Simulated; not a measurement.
All-electron atom: Rh XXX in [Ne] 3s2 3p4.

All-electron calculation, scalar-relativistic Kohn-Sham, PW91, spin-polarised, spherical densities, point nucleus; open shells are filled with parallel spins first (spin-orbit coupling, left out, can overturn this in heavy ions). Program: a radial shooting solver on a logarithmic mesh with Libxc functionals.

Energy parts (eV):
part                       energy
total                 -113686.853
kinetic                118308.843
electron-nucleus      -248698.967
Hartree                 19200.321
exchange-correlation    -2497.049

Orbitals (lengths in bohr, moments of r in powers of bohr; <r^-3> diverges for s and p1/2; r(max) is where P^2 peaks):
| orbital | occ. | eigenvalue (eV) | <r^-3> | <1/r> | r(max) | <r^4> |
|---|---|---|---|---|---|---|
| 1s up | 1 | -24503.81 | - | 47.05 | 0.02118 | 5.362e-06 |
| 1s down | 1 | -24500.18 | - | 47.06 | 0.02117 | 5.361e-06 |
| 2s up | 1 | -4757.571 | - | 10.78 | 0.1192 | 0.0009107 |
| 2s down | 1 | -4754.862 | - | 10.78 | 0.1192 | 0.0009079 |
| 2p up | 3 | -4423.504 | 3313 | 10.42 | 0.09520 | 0.0006437 |
| 2p down | 3 | -4419.669 | 3311 | 10.42 | 0.09526 | 0.0006423 |
| 3s up | 1 | -1771.654 | - | 4.252 | 0.3273 | 0.02775 |
| 3s down | 1 | -1760.397 | - | 4.244 | 0.3274 | 0.02798 |
| 3p up | 3 | -1664.471 | 782.6 | 4.110 | 0.3156 | 0.02643 |
| 3p down | 1 | -1653.171 | 781.1 | 4.105 | 0.3157 | 0.02667 |
| 3d up | 0 | -1522.964 | 115.6 | 3.926 | 0.2544 | 0.01836 |
| 3d down | 0 | -1513.395 | 116.3 | 3.932 | 0.2533 | 0.01841 |
| 4s up | 0 | -907.8329 | - | 2.214 | 0.6662 | 0.3329 |
| 4s down | 0 | -903.9069 | - | 2.211 | 0.6674 | 0.3357 |

The highest occupied level is 3p down at -1653.2 eV. For comparison, the ionisation energy in NIST's Atomic Spectra Database is 1678 eV (semi-empirical). In exact Kohn-Sham theory the highest level is minus the ionisation energy, but local and semilocal functionals leave it too shallow, through self-interaction and a potential that decays too fast; potentials with the right tail come closer. Summed over all electrons, <r^2> = 0.9623 bohr^2, which gives a Langevin (diamagnetic) susceptibility term of -0.762 x 10^-6 cm^3/mol. Spin moment in Bohr magnetons: 2.

Timing: the run behind this took 0.07 s of wall time on one thread (processor not recorded).
